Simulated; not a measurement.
Md XIX, configuration [Hg] 5f3 (the NIST ground configuration).

All-electron calculation, Dirac Kohn-Sham, BLYP, spin-unpolarised, spherical densities, finite nucleus; open shells fill j = l - 1/2 first; Fermi nuclear charge, rms radius 5.89 fm (estimated from 0.836 A^(1/3) + 0.57 fm). Program: a radial shooting solver on a logarithmic mesh with Libxc functionals.

Energy parts (Ry):
| part | energy |
|---|---|
| total | -71421.4162 |
| kinetic | 92656.7239 |
| electron-nucleus | -186798.5373 |
| Hartree | 23835.5850 |
| exchange-correlation | -1115.1879 |

Orbitals (lengths in bohr, moments of r in powers of bohr; <r^-3> diverges for s and p1/2):
orbital	occ.	eigenvalue (Ry)	<1/r>	<r^-3>	<r^2>	<r>
1s1/2	2	-10743.06	146.4	-	0.0001990	0.01181
2s1/2	2	-2104.635	37.89	-	0.002882	0.04866
2p1/2	2	-2040.524	37.99	-	0.001934	0.03877
2p3/2	4	-1587.824	25.42	49890	0.003088	0.05031
3s1/2	2	-567.8675	13.61	-	0.01874	0.1273
3p1/2	2	-537.7396	13.55	-	0.01662	0.1188
3p3/2	4	-430.8878	10.21	12910	0.02263	0.1394
3d3/2	4	-383.4419	10.11	2318	0.01677	0.1195
3d5/2	6	-363.0765	9.510	1679	0.01834	0.1254
4s1/2	2	-172.8215	5.848	-	0.08510	0.2742
4p1/2	2	-158.6955	5.747	-	0.08370	0.2708
4p3/2	4	-129.4551	4.602	3600	0.1090	0.3098
4d3/2	4	-107.1620	4.433	620.3	0.1057	0.3029
4d5/2	6	-101.9909	4.220	435.6	0.1133	0.3140
4f5/2	6	-72.66653	3.989	113.9	0.1013	0.2956
4f7/2	8	-71.21424	3.910	105.2	0.1048	0.3008
5s1/2	2	-60.86663	2.698	-	0.3374	0.5495
5p1/2	2	-54.89845	2.596	-	0.3554	0.5629
5p3/2	4	-46.88595	2.173	995.2	0.4526	0.6359
5d3/2	4	-37.94245	1.992	155.1	0.5160	0.6766
5d5/2	6	-36.66688	1.915	108.4	0.5483	0.6977
5f5/2	3	-26.08942	1.625	22.32	0.7128	0.7910
5f7/2	0	-25.81011	1.601	20.62	0.7307	0.8011
6s1/2	2	-28.14096	1.361	-	1.178	1.031

The highest occupied level is 5f5/2 at -354.96 eV. The electron density at the nucleus is 1.329e+07 e/bohr^3. Summed over all electrons, <r^2> = 16.73 bohr^2, which gives a Langevin (diamagnetic) susceptibility term of -13.2 x 10^-6 cm^3/mol. For comparison, the ionisation energy in NIST's Atomic Spectra Database is 386 eV (theoretical). In exact Kohn-Sham theory the highest level is minus the ionisation energy, but local and semilocal functionals leave it too shallow, through self-interaction and a potential that decays too fast; potentials with the right tail come closer.

Beside tabulated values, note that spin-unpolarised runs miss the spin-polarisation part of the exchange energy of open shells.

The calculation behind this took 0.17 s on one thread (processor not recorded).
